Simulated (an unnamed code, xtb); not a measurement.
## C5H4O4: which of two isomers lies lower

Structure I: `O=C1CC=C(C(=O)O)O1`, a singlet. Structure II: `O=C(O)C1=CCOC1=O`, a singlet. Both are isolated molecules in the gas phase, relaxed with PBE0-D3(BJ)/def2-SVP; the shapes shown needn't be the lowest conformers.

I (Å):

```xyz
13

C    -1.6279   -1.2266    1.6984
C    -2.5807   -0.2180    1.0739
C    -1.6561    0.8142    0.5317
C    -0.4094    0.4170    0.8220
C     0.8858    1.0634    0.5190
O    -1.8598   -2.2431    2.2671
O     1.9584    0.6230    0.8254
O     0.7062    2.2117   -0.1459
O    -0.3461   -0.7676    1.5014
H    -3.2005   -0.7179    0.3102
H    -3.2785    0.1567    1.8419
H    -1.9176    1.7251   -0.0017
H     1.5895    2.5759   -0.3087
```

II (Å):

```xyz
13

C    -2.5863    0.7412    1.3574
C    -1.1697    0.5739    0.9669
C    -0.5663   -0.5548    0.5699
C     0.8609   -0.2529    0.2799
C    -0.1611    1.6763    0.9560
O    -3.0940    1.7676    1.7138
O    -3.2566   -0.4195    1.2651
O     1.0167    1.1188    0.5405
O    -0.2656    2.8281    1.2333
H    -4.1678   -0.2293    1.5355
H    -1.0268   -1.5384    0.4699
H     1.1249   -0.4700   -0.7710
H     1.5464   -0.8389    0.9185
```

Quicker runs give these differences E(II) − E(I): GFN2-xTB +0.154 eV; HF/STO-3G +0.062 eV (at GFN2-xTB geometries); r2SCAN-D4/def2-SVP −0.052 eV (at GFN2-xTB geometries).

**Question.** Estimate which is lower in electronic energy at CCSD(T)/def2-SVP + ΔMP2/def2-TZVPP, and by roughly how much.

**Answer.** Too close to call at this level: CCSD(T)/def2-SVP + ΔMP2/def2-TZVPP gives E(II) − E(I) = −0.055 eV.

Level by level:

```
                             level              geometry  E(II) − E(I) (eV)  departure from the last row (eV)  job, with rough time for the two
                          GFN2-xTB              GFN2-xTB              +0.154                            +0.209                      optimisation
                         HF/STO-3G              GFN2-xTB              +0.062                            +0.117              single point, 0.66 s
                r2SCAN-D4/def2-SVP              GFN2-xTB              −0.052                            +0.003               single point, 5.4 s
              PBE0-D3(BJ)/def2-SVP  PBE0-D3(BJ)/def2-SVP              −0.034                            +0.021                optimisation, 33 s
                       HF/def2-SVP  PBE0-D3(BJ)/def2-SVP              −0.150                            −0.095           part of the CCSD(T) run
                      MP2/def2-SVP  PBE0-D3(BJ)/def2-SVP              −0.025                            +0.030           part of the CCSD(T) run
                  CCSD(T)/def2-SVP  PBE0-D3(BJ)/def2-SVP              −0.044                            +0.011                      single point
CCSD(T)/def2-SVP + ΔMP2/def2-TZVPP  PBE0-D3(BJ)/def2-SVP              −0.055                                               single point, 2.3 min
```

As drawn, both hold the same kinds of bond in the same numbers.

GFN2-xTB, HF/STO-3G put the two in the other order. The largest departure from CCSD(T)/def2-SVP + ΔMP2/def2-TZVPP is that of GFN2-xTB, 0.209 eV. A small imaginary or near-zero mode remains, so no thermal terms are given. The last row adds to CCSD(T) the change of the MP2 difference between the two basis sets, here −0.011 eV.

The correlated steps freeze 9 core orbitals. Codes used: unnamed code, xtb 6.7.1; the last row on 4 threads of Arm Neoverse V1 on a shared host.

Wall times with 13 atoms in the input: unnamed code (10 runs), 0.32 to 59 s each. They ran on 4 threads of Arm Neoverse V1. The machines were shared, and the unnamed code was a development build.
